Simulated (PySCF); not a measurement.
# Computed data sheet: `FC(F)(F)C#CC(F)(F)F` (CF3C≡CCF3)

Compound: CF3C≡CCF3, C₄F₆.
Bonds: F1–C2, C2–F3, C2–F4, C2–C5, C5–C6 (triple), C6–C7, C7–F8, C7–F9, C7–F10.

Structural features include: alkyne, CF3 group and C–F bond.

From PBE0-D3(BJ)/def2-TZVP geometry optimisation, gas phase (PySCF):

- Rotational constants A, B, C: 2.861, 0.542, 0.542 GHz

B97-2/pcSseg-2 ground state and GIAO shieldings, non-relativistic (PySCF):

* Dipole moment: 0.01 D
* HOMO energy: -9.76 eV
* LUMO energy: -1.27 eV
* HOMO–LUMO gap: 8.49 eV
* 13C chemical shifts (computed TMS as zero) by class: 124.3 (C2/C7), 79.3 (C5/C6) ppm
* Isotropic shieldings of nuclei other than C and H, by class: 238 (F1/F3/F4/F8/F9/F10) ppm

Monoisotopic mass (most abundant isotopes): 161.9904 u.

The rotational constants are those of a nearly prolate symmetric top. With B = h/(8π²I), that is 505.379 GHz u Å² over I, the principal moments of inertia are 176.6, 933.1 and 933.1 u Å² (most abundant isotopes).

Isolated species at its PBE0-D3(BJ)/def2-TZVP geometry, gas phase.

For the NMR shielding job (B97-2/pcSseg-2), time: 36 s; peak memory 1.5 GiB. Hardware: AMD EPYC 9R45, one thread, no GPU (shared host).
